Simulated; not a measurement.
A geometry optimisation was started from the structure below. SiH(Me)3, multiplicity 1.

```xyz
14

Si     0.0643     0.2149     0.4824
C     -0.9091     1.3654    -0.6636
C      1.7748    -0.0981    -0.2838
C     -0.9051    -1.4414     0.6386
H      0.1881     0.8611     1.7836
H     -1.0773     0.9712    -1.6677
H     -1.8923     1.6192    -0.2525
H     -0.4143     2.3415    -0.8184
H      2.3611    -0.7775     0.3342
H      1.6839    -0.5965    -1.2758
H      2.3124     0.8039    -0.4323
H     -0.9979    -1.8824    -0.2429
H     -1.8449    -1.2615     1.0964
H     -0.3436    -2.1197     1.3018
```
Charge 0, spin multiplicity 1.

Level of theory: PBE0/def2-TZVP, unrestricted as run.

After 6 energy evaluations the energy has fallen by 0.337 eV and the intended bonds are there, in a shape that is tetrahedral. The end point (C3v): minimum.

Final distances Si1–C2 1.875 Å, Si1–C3 1.875 Å, Si1–C4 1.875 Å, Si1–H5 1.495 Å; angles at Si1 108, 108, 108, 110, 110, 110°.

No other multiplicity that converged ends lower. At the end point <S²> = 0.00. Bonds are judged by distance (1.2 times the sum of covalent radii, 1.32 for bridging hydrogen, 1.5 where pieces are held stiffly; atoms across a flat four-ring of two O, N, S or halogen bridges, and doubly bridged s-block atoms, are not joined).
